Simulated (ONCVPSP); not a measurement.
Cutoff test, nobelium, ONCV

ONCVPSP 4.0.1 input, shortened (lines: element, Z, core and valence counts, functional; n l f; lmax; l rc ep ncon nbas qcut; lloc lpopt rc5 dvloc0; l nproj debl; icmod fcfact rcfact), PBEsol, scalar-relativistic:

```
  No 102.00   13    5  -116133      upf
    1    0    2.00
    2    0    2.00
    2    1    6.00
    3    0    2.00
    3    1    6.00
    3    2   10.00
    4    0    2.00
    4    1    6.00
    4    2   10.00
    4    3   14.00
    5    0    2.00
    5    1    6.00
    5    2   10.00
    5    3   14.00
    6    0    2.00
    6    1    6.00
    6    2    0.50
    7    0    1.50
    3
    0    2.05    0.00    4    9    4.50
    1    2.05    0.00    4    7    5.40
    2    2.85    0.00    4    8    3.30
    3    0.85    0.00    4    7   12.50
    3    5    0.85    0.00
    0    2    2.10
    1    1    0.80
    2    2    1.60
    3    0    3.00
    3    4.75    1.40
```

**Question.** For each optimised wave give the share of its norm inside rc, the residual kinetic energy above qcut (Ha) and the cutoffs (Ha) for errors of 10, 1, 0.1 and 0.01 mHa per electron.

**Answer.**

```
         wave  norm inside rc  residual KE  10 mHa  1 mHa  0.1 mHa  0.01 mHa
           6s           0.971      2.1e-04     3.6    7.5     22.2      56.7
           7s           0.068      2.6e-04     3.0    7.9     16.1      63.8
           6p           0.830      8.8e-05     5.2   10.6     14.6      33.9
           6d           0.298      7.4e-04     3.6    5.3     16.6      28.4
d projector 2           0.213      1.1e-02     5.5   10.3     22.7      34.7
           5f           0.395      1.4e-02    81.8  237.7    283.4     378.8
```

The occupied waves need 238 Ha and 283 Ha for 1 and 0.1 mHa. Note: ghosts flagged at negative energy: s at -577.9 eV, p at -257.6 eV, d at -144.9 eV; no localised positive-energy state flagged. A true bound ghost makes a file unfit for plane-wave use. 3 of 4 tests not solved or not reliable.

The ONCVPSP run behind this took 4.4 s on one thread (processor not recorded).
